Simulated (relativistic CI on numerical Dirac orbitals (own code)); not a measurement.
## Cm XLVII: q coefficients and field-shift factors

These numbers are calculated, not measured: Dirac-Coulomb-Breit CI, orbitals from a KLI potential per configuration, derivatives by finite differences, unscaled Slater integrals, QED left out (own radial code, finite nucleus).

CI space (outside the closed core [Ar] 3d10 4p6 4d10): 4s2 4f4, 4s2 4f3 5s, 4s2 4f3 5p, 4s2 4f2 5s2, 4s 4f5, 4f4 5s2. Levels of other configurations are missing.

With x = (α/α₀)² − 1 an excitation energy changes as ω = ω₀ + qx; K = 2q/ω₀ is the relative enhancement. Terms are leading LS components, so labels can repeat. The field-shift factor is F = δν/δ⟨r²⟩ for the transition from the lowest level.

Lowest level 4s2 4f4 5I_4.

```
       Level  ω₀ (cm⁻¹)  q (cm⁻¹)  F (GHz/fm²)
4s2 4f4 3F_2      52981     -6914        0.625
4s2 4f4 5I_5     113842    133300         16.9
4s2 4f4 5I_4     146278    122300         16.6
4s2 4f4 3K_6     155241    140700         18.9
4s2 4f4 5F_1     156581    129800         17.6
4s2 4f4 3P_0     158289      2655         4.49
4s2 4f4 3K_7     165467    130100         18.1
4s2 4f4 3G_3     170403    128100         17.8
4s2 4f4 3M_8     171517    123700         17.7
4s2 4f4 5G_2     174719    128100         17.9
4s2 4f4 5G_3     181115    129800         18.3
4s2 4f4 3P_2     190814    135900         19.2
4s2 4f4 3G_5     209227    135200         19.7
```

At this charge energies of transitions that change n are usually good to better than 1 %, and those within a shell (Δn = 0) to a few per cent.

Problem. Which transition from the lowest level has the largest |K|?

Solution. 4s2 4f4 5I_5 at 113842 cm⁻¹, K = 2.34.
